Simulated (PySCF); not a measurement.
CdCl$_{2}$, triplet, at a GFN2-xTB geometry (such geometries of metal compounds can be far from the true shape) (a higher spin typed on purpose: for a closed-shell molecule this is an excited state) (all electrons, no relativity).

Here is a job for PySCF.
```python
from pyscf import gto, scf, dft

mol = gto.Mole()
mol.atom = '''
    Cd   -0.74733348    0.29851729   -0.47268926
    Cl    1.83477169   -0.11884315   -0.37432263
    Cl    0.27534637   -0.72402919    1.70897466
'''
mol.basis = '3-21g'
mol.spin = 2
mol.verbose = 4
mol.build()

mf = dft.UKS(mol)
mf.xc = 'b3lyp'
mf.kernel()
```

Problem. Estimate the HOMO energy that B3LYP/3-21G in PySCF returns for this input.

Solution. -6.25 eV

Problem. Estimate the Mulliken (on the basis functions themselves) charges in atom order that B3LYP/3-21G returns for this input.

Solution. Cd1 0.47, Cl2 -0.24, Cl3 -0.24

Problem. Estimate the number of basis functions that B3LYP/3-21G returns for this input.

Solution. 62

These values belong to the state on which the SCF converged, which isn't shown to be the lowest.
